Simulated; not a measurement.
Task: Coulomb parameter of the 6d shell of neutral dubnium in the model configuration [Rn] 5f14 6d1 7s2 7p2, as a second difference U = [E(n + 0.25) + E(n - 0.25) - 2 E(n)] / (0.25)^2 with all orbitals relaxed. "Bare": the charge of the atom changes with n. "Screened": the 7p shell takes up the change at fixed total charge, which measures U(6d,6d) + U(7p,7p) - 2 U(6d,7p). Method: scalar-relativistic Kohn-Sham, LDA (Slater exchange, Perdew-Wang correlation), spin-unpolarised, spherical densities, finite nucleus; Fermi nuclear charge, rms radius 5.96 fm (estimated from 0.836 A^(1/3) + 0.57 fm); computed with a radial shooting solver on a logarithmic mesh with Libxc functionals. Estimate both.

Result: U(bare) = 7.526 eV, U(screened by 7p) = 1.488 eV, against the Slater integral F0(6d,6d) = 11.126 eV with frozen orbitals. The step up makes a negative ion, whose loosely bound charge lowers the bare value.

Timing: 5 timed runs behind this took 0.15 s of wall time each, on one thread (processor not recorded).
